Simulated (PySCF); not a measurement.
# Computed properties of In(Cl)2(OH)(NH3) (Cl2H4InNO), SMILES N.[OH][In]([Cl])[Cl] (of its parts, which are bonded in the computed structure), neutral, multiplicity 1

In(Cl)2(OH)(NH3) (Cl2H4InNO), SMILES N.[Cl][In]([OH])[Cl] (of its parts, which are bonded in the computed structure), neutral, multiplicity 1. Geometry optimised at B3LYP-D3(BJ)/def2-SVP. The structure was generated by enumeration; whether it is a known compound was not checked. The def2 effective core potentials stand for the cores of In; spin–orbit coupling is left out. Other conformers were not sampled. All values are computed for the isolated molecule unless a solvent is named; none is compared with measurement here.

**Structure.** The optimised structure has Cs symmetry. All 21 harmonic modes at B3LYP-D3(BJ)/def2-SVP (PySCF) are real, so it is a minimum.

**Vibrations.** The strongest infrared lines (harmonic, unscaled, degenerate partners summed) lie at 1154 cm⁻¹ (186 km/mol, H 83 %, N 17 %), 158 cm⁻¹ (105 km/mol, H 56 %, O 39 %), 798 cm⁻¹ (75 km/mol, H 93 %). The softest mode is at 63 cm⁻¹ and the zero-point energy is 33.2 kcal/mol.

**Electronic structure.** HF/def2-TZVP (PySCF) places the frontier levels at -11.80 and 1.59 eV, a gap of 13.39 eV, and gives a dipole moment of 4.63 D and a mean polarisability of 64.4 bohr³. PBE/def2-TZVP (PySCF) at the same geometry gives -6.65 and -2.54 eV, so its gap is 9.28 eV narrower. An orbital gap is neither the optical nor the fundamental gap.

**Excitations.** TDDFT-CAM-B3LYP/def2-SVPD (PySCF) has S1 at 5.41 eV (229 nm, f = 0.027, weak); the most intense of the 10 singlets computed lies at 7.25 eV (f = 0.20). T1 (TDA) is at 4.95 eV. TDDFT-PBE/def2-SVPD (PySCF) puts S1 at 4.21 eV. No vertical singlet excitation falls in the visible range (under 3.1 eV).
